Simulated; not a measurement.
The numbers below are computed, except where a source is named.
Bh II, configuration [Rn] 5f14 6d3.5 7s2 7p0.5 (fractional occupations, a model configuration). Code: a radial shooting solver on a logarithmic mesh with Libxc functionals. Model: Dirac Kohn-Sham, BP86, spin-unpolarised, spherical densities, finite nucleus; open shells fill j = l - 1/2 first; Fermi nuclear charge, rms radius 5.97 fm (estimated from 0.836 A^(1/3) + 0.57 fm).

Normalised radial functions P(r) = r R(r) (large component), r in bohr:

```
   r/bohr * 7p1/2 (the largest magnitude, 0.633, reaches the edge; | marks zero)
 0.001245                             *
 0.002013                             |*
 0.003279                             |*
 0.005341                             | *
 0.008701                             | *
  0.01418                             |  *
  0.02291                             |  *
  0.03732                             *
  0.06079                          *  |
  0.09904                          *  |
   0.1613                             |    *
   0.2628                             |*
   0.4247                     *       |
   0.6919                             |      *
    1.127                             |        *
    1.836             *               |
    2.991  *                          |
    4.834               *             |
    7.875                           * |
    12.83                             *
```

7p1/2: eigenvalue -9.552 eV, 5 radial nodes at r = 0.0394, 0.119, 0.272, 0.582, 1.37 bohr, <r> = 3.24 bohr, 90 % of the charge inside 4.73 bohr.

The calculation behind this took 0.23 s of wall time on one thread (processor not recorded).
